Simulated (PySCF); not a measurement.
These compounds are isomers of formula C$_{5}$H$_{8}$O$_{4}$Si.

A. `C=CCOC(=O)C(=O)O[SiH3]`
B. `CO/C=C(/OC=O)C(=O)[SiH3]`
C. SMILES C[SiH2]C(=O)O[C@@H]1OCC1=O
D. SMILES O(C(C)=O)[SiH2]OC(C)=C=O
E. `C1[C@H](OC([SiH2]C)=O)OC1=O`

Spectrum 1. 1H NMR (500 MHz, computed): δ 8.44 (s, 1H), 8.29 (s, 1H), 4.15 (s, 3H), 3.96 (s, 3H). 13C{1H} NMR (computed): δ 220.3 (C), 162.6 (CH), 155.7 (CH), 146.4 (C), 62.2 (CH3).

Spectrum 2. 1H NMR (500 MHz, computed): δ 7.86 (s, 1H), 5.54 (m, 1H), 5.35 (m, 1H), 4.45 (m, 1H), 4.34 (m, 1H), 0.47 (m, 3H). 13C{1H} NMR (computed): δ 208.9 (C), 187.0 (C), 107.3 (CH), 90.8 (CH2), -7.9 (CH3).

Spectrum 3. 1H NMR (500 MHz, computed): δ 5.40 (s, 2H), 2.37 (s, 3H), 2.14 (s, 3H). 13C{1H} NMR (computed): δ 252.7 (C), 176.7 (C), 85.9 (C), 24.3 (CH3), 16.7 (CH3).

Spectrum 4. 1H NMR (500 MHz, computed): δ 7.33 (m, 1H), 4.42 (m, 1H), 4.28 (m, 1H), 3.53 (m, 1H), 3.41 (m, 1H), 0.53 (m, 3H). 13C{1H} NMR (computed): δ 188.2 (C), 169.0 (C), 81.8 (CH), 48.4 (CH2), -8.0 (CH3).

Spectrum 5. 1H NMR (500 MHz, computed): δ 6.08 (m, 1H), 5.90 (m, 1H), 5.77 (m, 1H), 4.94 (s, 3H), 4.93 (d, 2H). 13C{1H} NMR (computed): δ 163.4 (C), 162.9 (C), 139.9 (CH), 130.5 (CH2), 71.8 (CH2).

All values are calculated (PySCF 2.14.0 with density-fitted response routines): σ from GIAO-PBE0/pcSseg-1, geometry: GFN2-xTB. No solvent, one conformer, relativity neglected, one averaged value for each set of equivalent atoms.

δ = σ(ref) − σ, references computed at the same level: 1H (31.72 ppm), 13C (186.93 ppm) against TMS. Where no couplings were computed, multiplicities follow the n + 1 count of equivalent neighbours, and m marks all less simple cases (inequivalent or close neighbours, rings, F or P nearby). Shifts are as computed. Against solution values, carbons near 30 ppm lie about +3 ppm off and those near 130 ppm about +5 ppm. Of 1309 compounds with measured shifts, 239 miss one by over three times the rms of a fit or turn the order of signals round; such compounds aren't used in these exercises.

Match each spectrum to its structure.

Results:

1–B, 2–C, 3–D, 4–E, 5–A.

- Spectrum 1 (B): 5 13C signals; δC 162.6 is an ester carbonyl carbon; δC 155.7 is an alkene carbon bearing oxygen.
- Spectrum 2 (C): 5 13C signals; δC 208.9 is a ketone carbonyl carbon; δC 107.3 is an sp3 carbon bearing two oxygens.
- Spectrum 3 (D): 5 13C signals; δC 24.3 is a methyl carbon α to a carbonyl; δC 16.7 is an allylic methyl carbon.
- Spectrum 4 (E): 5 13C signals; δC 169.0 is an ester carbonyl carbon; δC 81.8 is an sp3 carbon bearing two oxygens.
- Spectrum 5 (A): 5 13C signals; δC 163.4 is an ester carbonyl carbon; δC 139.9 is an alkene CH.

Time and hardware: 5 timed runs behind this (PBE0/pcSseg-1 NMR shielding; inputs of 18 atoms) took 49 s to 1.8 min of wall time each (median 88 s), on one thread of Arm Neoverse N1 or Arm Neoverse V2 (where recorded). Some hosts were shared, so the times are rough.
